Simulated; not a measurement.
The numbers below are computed, except where a source is named.
Rg, 111 electrons, occupied as [Rn] 5f14 6d10 7s1 (a chosen configuration; the ground configuration is not known). Level of theory: non-relativistic Kohn-Sham, LDA (Slater exchange, Perdew-Wang correlation), spin-polarised, spherical densities, point nucleus; open shells are filled with parallel spins first (spin-orbit coupling, left out, can overturn this in heavy ions); relativity is left out, which matters for an element this heavy (a radial shooting solver on a logarithmic mesh with Libxc functionals).

Radial electron density D(r) = 4 pi r^2 rho(r):

| r (bohr) | D(r) (e/bohr) | spin D(r) |
|---|---|---|
| 0.001404 | 18.01 | 0.000293 |
| 0.001648 | 23.49 | 0.000382 |
| 0.001934 | 30.36 | 0.000491 |
| 0.002269 | 38.82 | 0.000624 |
| 0.002685 | 49.56 | 0.000790 |
| 0.00315 | 61.58 | 0.000969 |
| 0.003697 | 75.18 | 0.00116 |
| 0.004339 | 89.94 | 0.00135 |
| 0.005132 | 105.8 | 0.00153 |
| 0.006023 | 120.2 | 0.00164 |
| 0.007068 | 132.4 | 0.00165 |
| 0.008294 | 141.0 | 0.00153 |
| 0.009811 | 145.1 | 0.00123 |
| 0.01151 | 144.4 | 0.000795 |
| 0.01351 | 140.6 | 0.000307 |
| 0.01586 | 137.0 | -0.0000776 |
| 0.01861 | 137.5 | -0.000141 |
| 0.02201 | 146.7 | 0.000347 |
| 0.02583 | 164.2 | 0.00135 |
| 0.03031 | 186.6 | 0.00251 |
| 0.03557 | 205.9 | 0.00309 |
| 0.04208 | 213.9 | 0.00219 |
| 0.04938 | 207.6 | -0.000219 |
| 0.05795 | 195.0 | -0.00286 |
| 0.068 | 189.3 | -0.00335 |
| 0.08044 | 199.0 | 0.0000813 |
| 0.0944 | 214.1 | 0.00509 |
| 0.1108 | 215.3 | 0.00686 |
| 0.13 | 194.3 | 0.00288 |
| 0.1538 | 166.7 | -0.00220 |
| 0.1805 | 160.2 | -0.000190 |
| 0.2118 | 170.6 | 0.00675 |
| 0.2485 | 167.6 | 0.00796 |
| 0.294 | 131.0 | 0.00143 |
| 0.345 | 87.54 | 0.00172 |
| 0.4049 | 68.41 | 0.0119 |
| 0.4751 | 73.21 | 0.0131 |
| 0.5575 | 75.87 | -0.000794 |
| 0.6595 | 61.57 | -0.00131 |
| 0.774 | 41.75 | 0.0279 |
| 0.9083 | 28.32 | 0.0493 |
| 1.066 | 22.32 | 0.0214 |
| 1.261 | 18.50 | -0.0366 |
| 1.48 | 14.19 | -0.0447 |
| 1.736 | 9.607 | 0.0363 |
| 2.038 | 5.872 | 0.178 |
| 2.41 | 3.267 | 0.315 |
| 2.829 | 1.805 | 0.376 |
| 3.319 | 0.9756 | 0.355 |
| 3.895 | 0.5125 | 0.276 |
| 4.608 | 0.2459 | 0.173 |
| 5.407 | 0.1108 | 0.0914 |
| 6.346 | 0.04331 | 0.0391 |
| 7.447 | 0.01401 | 0.0133 |
| 8.809 | 0.003331 | 0.00326 |
| 10.34 | 0.0006397 | 0.000634 |

D(r) has 5 maxima, at r = 0.0103, 0.0421, 0.103, 0.228, 0.531 bohr, and minima at 0.0170, 0.0669, 0.173, 0.415 bohr, inside which lie 1.88, 11.35, 31.79, 61.94 electrons.

Cost: the calculation behind this took 0.39 s of wall time on one thread (processor not recorded).
